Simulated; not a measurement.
Values are calculated unless marked as measured or tabulated.
Charge is removed step by step from the 6p (averaged over the sub-levels emptied) level of the astatine ion At+, starting from [Hg] 6p4. Code: a radial shooting solver on a logarithmic mesh with Libxc functionals. Model: Dirac Kohn-Sham, PBE, spin-unpolarised, spherical densities, finite nucleus; open shells are shared between the two j in proportion to 2j + 1; Fermi nuclear charge, rms radius 5.5391 fm.

removed (e)	E - E(0) (eV)	eigenvalue (eV)	E minus straight line (eV)
0	0.000	-14.682	0.000
0.125	1.900	-15.721	-0.467
0.25	3.931	-16.772	-0.804
0.375	6.093	-17.834	-1.008
0.5	8.390	-18.908	-1.079
0.625	10.821	-19.993	-1.015
0.75	13.388	-21.089	-0.815
0.875	16.094	-22.195	-0.477
1	18.938	-23.312	0.000

Removing the whole electron costs 18.938 eV by Delta-SCF, against 14.682 eV from minus the eigenvalue at the starting occupation. Slater's transition state (half an electron removed) gives 18.908 eV. Integrating minus the eigenvalue over the occupation (Janak's theorem) gives 18.938 eV. The mean slope of the eigenvalue, de/dn, is 8.63 eV per electron. Ionisation energy of At+ in the NIST Atomic Spectra Database: 17.88 eV (semi-empirical).

Beside tabulated values, note that spin-unpolarised runs miss the spin-polarisation part of the exchange energy of open shells.

Run times: 9 timed runs behind this needed 0.18 to 0.19 s of wall time each (median 0.19 s), on one thread (processor not recorded).
